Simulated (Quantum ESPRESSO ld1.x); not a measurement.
Results of a calculation; reference values are marked as such.
Species: Po III. Configuration: [Hg] 6p2.

Code: ld1.x of Quantum ESPRESSO 7.5. Model: scalar-relativistic Kohn-Sham, LDA (Slater exchange, Perdew-Wang correlation), spin-polarised, spherical densities, point nucleus; open shells are filled with parallel spins first.

Energy parts (eV):
part                      energy
total                  -603549.8
kinetic                 687220.9
electron-nucleus      -1509588.2
Hartree                 229446.4
exchange-correlation    -10629.0

Orbitals (lengths in bohr, moments of r in powers of bohr; <r^-3> diverges for s and p1/2; r(max) is where P^2 peaks):
orbital  occ.  eigenvalue (eV)   <1/r>  <r^-3>      <r>  r(max)
1s up       1         -93236.8   105.3       -  0.01554  0.0095
1s down     1         -93236.8   105.3       -  0.01554  0.0095
2s up       1         -16843.9   24.74       -  0.06539   0.055
2s down     1         -16843.9   24.74       -  0.06539   0.055
2p up       3         -14372.2   21.53   32560  0.05969   0.046
2p down     3         -14372.2   21.53   32560  0.05969   0.046
3s up       1         -4101.66   9.161       -   0.1688   0.157
3s down     1         -4101.64   9.161       -   0.1688   0.157
3p up       3         -3398.31   8.237    7622   0.1712   0.157
3p down     3         -3398.28   8.237    7622   0.1712   0.157
3d up       5         -2702.80   7.717   910.9   0.1552   0.127
3d down     5         -2702.77   7.717   910.9   0.1552   0.127
4s up       1         -967.297   3.960       -   0.3703   0.348
4s down     1         -967.256   3.960       -   0.3703   0.348
4p up       3         -736.909   3.545    1903   0.3957   0.371
4p down     3         -736.865   3.545    1903   0.3957   0.371
4d up       5         -477.231   3.192   202.4   0.4145   0.374
4d down     5         -477.182   3.192   202.5   0.4145   0.374
4f up       7         -191.954   2.814   42.15   0.4290   0.335
4f down     7         -191.901   2.815   42.15   0.4290   0.335
5s up       1         -190.570   1.698       -   0.8083   0.751
5s down     1         -190.458   1.698       -   0.8082   0.751
5p up       3         -124.704   1.457   378.8   0.9203   0.840
5p down     3         -124.572   1.458   379.1   0.9196   0.840
5d up       5         -51.7266   1.120   27.73    1.172    1.00
5d down     5         -51.4167   1.125   28.00    1.166   0.993
6s up       1         -34.8450  0.6510       -    1.973    1.77
6s down     1         -33.6578  0.6573       -    1.960    1.75
6p up       2         -22.0375  0.5125   44.91    2.463    2.18
6p down     0         -20.6737  0.5122   45.22    2.474    2.16

The highest occupied level is 6p up at -22.037 eV. Spin moment in Bohr magnetons: 2.

The run behind this needed 0.92 s (wall time) on one thread (processor not recorded).
